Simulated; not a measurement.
Values are calculated unless marked as measured or tabulated.
Q: Db, configuration [Rn] 5f13 6d4 7s2 (not the ground configuration). Level of theory: Dirac Kohn-Sham, BLYP, spin-unpolarised, spherical densities, finite nucleus; open shells are shared between the two j in proportion to 2j + 1; Fermi nuclear charge, rms radius 5.96 fm (estimated from 0.836 A^(1/3) + 0.57 fm) (a radial shooting solver on a logarithmic mesh with Libxc functionals).

Spin-orbit splittings of the eigenvalues, e(l+1/2) - e(l-1/2), with zeta = 2 splitting/(2l+1) and mean radii in bohr:

shell  occ.  splitting (eV)  zeta (eV)  <r> j=l-1/2  <r> j=l+1/2
2p        6            7573       5049      0.03592      0.04809
3p        6            1804       1202       0.1111       0.1328
3d       10           332.0      132.8       0.1136       0.1197
4p        6           500.3      333.5       0.2531       0.2937
4d       10           85.92      34.37       0.2861       0.2974
4f       14           24.54      7.012       0.2781       0.2834
5p        6           135.6      90.41       0.5280       0.6110
5d       10               ?          ?       0.6580       0.6850
5f       13           3.454     0.9870       0.8715       0.8957
6p        6           23.65      15.76        1.205        1.464
6d        4           1.340     0.5358        2.252        2.487

Estimate the 5d splitting.

A: 19.84 eV (zeta = 7.936 eV).

Run time: the calculation behind this needed 0.2 s (wall time) on one thread of Arm Neoverse V2. The host was shared, so the time is rough.
